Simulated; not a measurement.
Reactions of CH7ClSSi2, SMILES `S[SiH2][SiH2]CCl`.

Isolated molecules relaxed with PBE0-D4/def2-TZVP; ΔE leaves out vibrations. CBS: MP2 limit from def2 TZ/QZ plus the TZ coupled-cluster correction, frozen cores. This one scheme is used for every species. Functionals use def2-TZVPP. B3LYP here is the variant with VWN-RPA as its local correlation; programs differ in this. For Se outer-core shells are correlated without core-valence functions, which leaves a few kJ/mol of doubt a bond. Scalar relativity is left out up to krypton. One conformer a species, not always the lowest. Close contacts that the SMILES don't draw, and that count in the energies: O···B 1.75 Å in `BC(C)=O`; Cl···B 2.37 Å in `BC(=O)CCl`.

```
                                                           reaction  CCSD(T)/CBS(def2) (kJ/mol)
               `S[SiH2][SiH2]CCl` + HCl → `ClC[SiH2]Cl` + `[SiH3]S`                           ?
              `S[SiH2][SiH2]CCl` + `BO` → `[SiH3][SiH2]S` + `OBCCl`                         -30
          `S[SiH2][SiH2]CCl` + `C#CS` → `S[SiH2]CCl` + `C#C[SiH2]S`                           ?
`S[SiH2][SiH2]CCl` + `O[SiH2]CS` → `O[SiH2][SiH2]CCl` + `SC[SiH2]S`                          11
           `S[SiH2][SiH2]CCl` + H₂Se → `ClC[SiH2][SeH]` + `[SiH3]S`                         -68
    `S[SiH2][SiH2]CCl` + `BC(C)=O` → `C[SiH2][SiH2]S` + `BC(=O)CCl`                          -7
```

Fill in the missing values. (An estimate is asked.)

The calculation gave: `S[SiH2][SiH2]CCl` + HCl → `ClC[SiH2]Cl` + `[SiH3]S`: -100.1 kJ/mol; `S[SiH2][SiH2]CCl` + `C#CS` → `S[SiH2]CCl` + `C#C[SiH2]S`: -143.0 kJ/mol.

Largest T1 diagnostic: 0.017, for `BC(C)=O`.

Wall times of runs on species here (2 to 12 atoms): PBE0-D4/def2-TZVPP single point (18 runs), 0.2 to 7.5 s each; PBE0-D4/def2-TZVP relaxation (18 runs), 0.65 to 47 s each; CCSD(T)/def2-TZVPP single point (18 runs), 0.25 s to 6.8 min each; PBE0-D4/def2-TZVP vibrational analysis (16 runs), 1.5 s to 4 min each. They ran on 2 to 4 threads of various AMD EPYC, Arm Neoverse and Intel Xeon processors (where recorded). Some hosts were shared with other jobs. The program was a development build.
